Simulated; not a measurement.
Computed with an electronic-structure code on PBE0-D4/def2-TZVP structures; ΔE is electronic, products minus reactants. CBS: MP2 limit from def2 TZ/QZ plus the TZ coupled-cluster correction, frozen cores. DFT in def2-TZVPP. B3LYP here is the variant with VWN-RPA as its local correlation; programs differ in this. For Ge outer-core shells are correlated without core-valence functions, which leaves a few kJ/mol of doubt a bond. Scalar relativity is left out up to krypton. Each species was taken in one conformer, which may not be the lowest.

`C[CH2][GeH]([SiH3])[Cl]` + `CSCS` → `CSCS[SiH3]` + `C[CH2][GeH2][Cl]`  (cleavage of the Si–Ge bond)

(1) Is it downhill or uphill in electronic energy at CCSD(T)/CBS, and by how much? (Estimate.)

(2) What do these levels give: BLYP-D4, B3LYP-D4, ωB97M-V, PBE0, BHLYP, HF/def2-TZVPP? (Best estimate.)

Largest T1 diagnostic among the species: 0.011.

Answers

(1) Computed: Downhill: ΔE = -40.2 kJ/mol.

(2) The program gave: BLYP-D4 -35.1, B3LYP-D4 -36.9, ωB97M-V -42.3, PBE0 -34.7, BHLYP -37.6, HF/def2-TZVPP -40.7 kJ/mol.

From PBE to PBE0 (25 % exact exchange), in def2-TZVPP and without D4, ΔE moves by −3.6 kJ/mol. Leaving LDA and LC-ωPBE aside and taking each functional with its dispersion term where it has one, the values, not all of them listed here, spread over 9.6 kJ/mol, from B97M-V to PBE-D4. LDA lies −5.4 kJ/mol from PBE without D4. The D4 term adds −4.4 kJ/mol with B3LYP and −2.0 kJ/mol with PBE0; it sums over pairs of atoms, weighted by their polarisabilities, and B3LYP, whose exchange is more repulsive, gets the larger term.

Wall times of runs on species here (10 to 14 atoms): BLYP-D4/def2-TZVPP single point (4 runs), 1.9 to 7 s each; PBE0-D4/def2-TZVPP single point (4 runs), 2.9 to 14 s each; wB97M-V/def2-TZVPP single point (4 runs), 11 to 36 s each; PBE0-D4/def2-TZVP vibrational analysis (3 runs), 2.3 to 3.7 min each. They ran on 2 to 4 threads of Arm Neoverse V1 (where recorded). Some hosts were shared, and the program was a development build.
